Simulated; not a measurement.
Reaction (isomerisation): `FC1O[SiH2]1` → `O=C[SiH2]F`

Isolated molecules relaxed with PBE0-D4/def2-TZVP; ΔE leaves out vibrations. CCSD(T)/CBS is the MP2 limit (def2-TZVPP, def2-QZVPP) plus CCSD(T) − MP2 in def2-TZVPP, frozen cores. DFT in def2-TZVPP. HSE06 is defined as in plane-wave codes. One conformer a species, not always the lowest.

| species | HSE06 energy (Eh) |
| --- | --- |
| `FC1O[SiH2]1` | -504.18300 |
| `O=C[SiH2]F` | -504.23791 |

(1) Work out ΔE.

Largest T1 diagnostic among the species: 0.015.

Results:

(1) ΔE = (-504.23791) − (-504.18300) = -0.05491 Eh = -1.49 eV. CCSD(T)/CBS gives -1.72 eV.

From BLYP to BHLYP (50 % exact exchange), in def2-TZVPP and without D4, ΔE moves by −0.06 eV. In def2-TZVPP, CCSD(T) changes the Hartree–Fock value by +0.32 eV (the triples alone add +0.04 eV) and MP2 changes it by +0.33 eV.

Wall-clock times of runs on species here: PBE0-D4/def2-TZVP vibrational analysis (2 runs), 62 to 78 s each. They ran on 2 threads of AMD EPYC 7B13 or Arm Neoverse V1. Shared hosts; development build.
